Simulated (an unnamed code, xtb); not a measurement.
# Ranking isomers of C4H6FN2+

8 gas-phase structures of C4H6FN2+, from a drawn sample of its isomers (lower ones may exist). Each was relaxed with GFN2-xTB:

A. `C[n+]1cc[nH]c1F`, a singlet
B. `Cc1[nH]cc(F)[nH+]1`, a singlet
C. `Cn1c[nH+]cc1F`, a singlet
D. `FCc1c[nH]c[nH+]1`, a singlet
E. `Cc1c[nH+]c(F)[nH]1`, a singlet
F. `Cc1[nH]c[nH+]c1F`, a singlet
G. `C[n+]1c[nH]c(F)c1`, a singlet
H. `FCc1[nH]cc[nH+]1`, a singlet

Question: Make a reasoned guess at their ranking by r2SCAN-D4/def2-SVP single-point energy.

Answer: Calculated order at r2SCAN-D4/def2-SVP: B (0.0), E (5.4), F (9.2), H (14.6), D (14.9), A (35.7), C (37.3), G (40.9) kJ/mol. Less than 1 kcal/mol parts E and F; H and D; A and C; C and G, so the order within those pairs means little.

Energies above the lowest of each column, in kJ/mol; the last columns are at PBE0-D3(BJ)/def2-SVP geometries and were run for some of them only (a dash: not run or not comparable):

```csv
structure,GFN2-xTB,HF/STO-3G,r2SCAN-D4/def2-SVP,PBE0-D3(BJ)/def2-SVP,CCSD(T)/def2-SVP + ΔMP2/def2-TZVPP
B,0.0,0.0,0.0,0.0,2.1
E,9.2,6.8,5.4,5.1,7.8
F,12.8,17.8,9.2,10.0,11.4
H,14.6,38.5,14.6,12.4,0.0
D,13.4,47.3,14.9,13.2,0.6
A,10.1,22.3,35.7,33.2,–
C,10.5,31.0,37.3,–,–
G,8.6,32.4,40.9,–,–
```

CCSD(T)/def2-SVP + ΔMP2/def2-TZVPP has B and D and H within 1 kcal/mol of each other at the bottom, and every level picks one of them. CCSD(T)/def2-SVP + ΔMP2/def2-TZVPP orders those it was run on as H (0.0), D (0.6), B (2.1), E (7.8), F (11.4) kJ/mol. Less than 1 kcal/mol parts H and D; D and B; E and F, so the order within those pairs means little. Flexible structures stand in one conformer each, not always the lowest. Frequencies (GFN2-xTB) were run for B, D, E, F, H alone. ΔMP2 is the change of the MP2 energy from the smaller to the larger basis.

Over these structures GFN2-xTB departs from r2SCAN-D4/def2-SVP by 13.8 kJ/mol on average once a common shift is removed. The r2SCAN-D4/def2-SVP energy: about 2.4 s on a shared host (unnamed code).

Hardware used for the timed runs behind this: 2 threads of Intel Xeon at 2.7 GHz. The machines were shared with other jobs. The unnamed code was a development build.
